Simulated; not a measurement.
An input meant for AlCl2(CCH) (C₂HAlCl₂) (charge 0, singlet; atoms displaced at random, 0.08 Å in each coordinate).

```yaml
crystal:
  periodic: [false, false, false]
  atoms:
    - {symbol: Al, position_ang: [0.700905, 1.096667, -0.021018]}
    - {symbol: Cl, position_ang: [2.699995, 1.267712, 0.220920]}
    - {symbol: Cl, position_ang: [-0.281366, 2.819019, 0.120476]}
    - {symbol: C, position_ang: [-0.320709, -0.483348, -0.223676]}
    - {symbol: C, position_ang: [-0.801002, -1.666821, 0.130563]}
    - {symbol: H, position_ang: [-1.749671, -2.701319, 0.227858]}
basis:
  gaussian: {orbitals: cc-pVTZ, fitting: {mean_field: cc-pVTZ-jkfit}}
hamiltonian: {xc: {name: PBE0}, dispersion: d4}
relax: {f_tol: 0.001, max_steps: 2}
```

```sh
$ dft run in.yaml --threads 4 --pin off --events-out ev --progress --plain --max-ram 3916MiB
```

It prints (some lines left out):

```
Functional definition: PBE0
551 factors; integrals over basis functions are off by at most 7.2e-1 eV
mean field evaluation 1: about -33716.2654 eV, gradient 4.2e1 eV
mean field evaluation 2: about -33711.9763 eV, gradient 5.5e1 eV
mean field evaluation 4: about -33720.8310 eV, gradient 4.5e0 eV
mean field evaluation 8: about -33720.8819 eV, gradient 8.7e-2 eV
mean field -33720.88187668 eV, -1239.2195521334 hartree, gradient 8.0e-5 eV, S^2 0.000000; 0 other end points of the search recorded, 0 dependent functions left out
reference -33720.88190749 eV, -1239.2195532654 hartree; 30, 30 occupied and 146, 146 virtual orbitals, 551 factors
relax step   1: F+E_penalty+E_count = -33721.03079656 eV  Δ(F+E_penalty+E_count) = +0.000e0 eV  max|allowed force component| = 7.010e0 eV/Å  Δτ_max = 0.0000 Å  (25 SCF iters, accepted)
551 factors; integrals over basis functions are off by at most 6.8e-1 eV
mean field evaluation 16: about -33722.2675 eV, gradient 1.1e1 eV
mean field -33722.56887849 eV, -1239.2815483064 hartree, gradient 1.1e-5 eV, S^2 0.000000; 0 other end points of the search recorded, 0 dependent functions left out
reference -33722.56890949 eV, -1239.2815494455 hartree; 30, 30 occupied and 146, 146 virtual orbitals, 551 factors
relax step   2: F+E_penalty+E_count = -33722.71271350 eV  Δ(F+E_penalty+E_count) = -1.682e0 eV  max|allowed force component| = 2.328e0 eV/Å  Δτ_max = 0.1948 Å  (32 SCF iters, accepted)
Error: geometry relaxation did not converge after 2 steps: max|allowed force component| = 2.33e0 eV/Å (threshold 1.0e-3). Raise `relax.max_steps` over both its present limit and 2, loosen `relax.f_tol`, or start from a geometry closer to equilibrium. Where this run's directory can be resumed (`checkpoint.write`), a resume goes on for up to `relax.max_steps` more
```

In this input the relaxation is allowed too few steps for its threshold. The SCF steps converged, but the relaxation ran out of steps.

Time and hardware: the run behind this (6 atoms in its input) lasted 3.2 s of wall time on 4 threads of Arm Neoverse V2. The host was shared, so the time is rough. The program was a development build.
